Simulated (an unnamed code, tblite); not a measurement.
Cost and result up the ladder for B9N10H28⁺, a nanocrystal cut from zinc blende BN (hydrogen-capped) (47 atoms). Charge 1, multiplicity 1. Geometry: r2SCAN-D4/def2-SVP.

```tsv
atom	x (Å)	y (Å)	z (Å)
N1	0.4613	-0.5564	-2.6676
N2	-0.0749	-2.8934	-1.9272
N3	-1.8136	-1.0902	-1.7779
N4	-0.2155	0.3298	-0.3531
N5	-0.7525	-2.0004	0.3835
N6	-0.4721	3.7373	1.0351
N7	-0.9630	1.3708	1.8688
N8	1.5188	-1.4674	-0.5048
N9	0.8074	-0.5262	1.7487
N10	1.3089	1.9039	0.9803
B11	-0.6622	-1.6539	-2.6854
B12	1.0100	-0.1829	-1.2004
B13	0.8199	3.2462	0.2637
B14	0.4475	-2.5949	-0.4127
B15	-1.3684	-0.7410	-0.2702
B16	0.2523	0.7496	1.0948
B17	-0.3098	-1.6511	1.8965
B18	-1.6279	2.6718	1.2210
B19	2.0726	-1.0920	0.9648
H20	1.2546	-0.8487	-3.2472
H21	0.1415	0.2969	-3.1381
H22	0.6925	-3.3118	-2.4628
H23	-0.7622	-3.6531	-1.8938
H24	-2.2400	-0.2619	-2.2067
H25	-2.5954	-1.7521	-1.7414
H26	-0.5782	1.2047	-0.7556
H27	-1.4677	-2.7174	0.5294
H28	-0.8671	4.5065	0.4866
H29	-0.2280	4.1819	1.9260
H30	-1.6864	0.6450	1.9443
H31	-0.7089	1.5490	2.8463
H32	2.3607	-1.8191	-0.9679
H33	1.1384	-0.3492	2.7014
H34	2.1140	1.5368	0.4579
H35	1.7060	2.1157	1.9018
H36	-1.0400	-1.9175	-3.8094
H37	1.8747	0.6593	-1.3495
H38	0.4951	2.9692	-0.8843
H39	1.7057	4.0777	0.3180
H40	0.8701	-3.6345	0.0441
H41	-2.3589	-0.3341	0.3063
H42	-1.2960	-1.2172	2.4868
H43	0.1484	-2.6383	2.4322
H44	-2.0506	2.3719	0.1114
H45	-2.4965	3.0916	1.9615
H46	2.9328	-0.2249	0.8329
H47	2.5026	-2.0859	1.5116
```

The unnamed code on 2 threads of AMD EPYC 7R13 on a shared host and a share (18 GiB) of an NVIDIA H100 80GB HBM3; xTB runs through tblite. Times are rough, summed over both states, and most runs start from the orbitals of an earlier one. CAM-B3LYP-D4/def2-TZVP serves as the yardstick here, not as an exact answer. The other state is a doublet.

The xTB rows come from tblite. Single mean-field runs in def2-TZVP are fitted with def2-universal-jkfit. HOMO above LUMO, or a gap near zero within one spin, warns that the state may not be the lowest or that an electron is smeared out.

Raw xTB energies of ions are shifted by several eV.

| level | functions | wall time | vertical IE (eV) | difference from CAM-B3LYP-D4/def2-TZVP (eV) | remarks |
| --- | --- | --- | --- | --- | --- |
| GFN2-xTB | 104 | – | 14.76 | 2.18 | – |
| GFN1-xTB | 132 | – | 15.92 | 3.35 | – |
| PBE-D4/def2-TZVP | 757 | 16 s | 11.45 | -1.13 | gap within one spin near zero (+2 doublet) |
| PBE0-D4/def2-TZVP (with forces) | 757 | 19 s | 12.11 | -0.46 | – |
| CAM-B3LYP-D4/def2-TZVP (with forces) | 757 | 30 s | 12.57 | 0.00 | – |
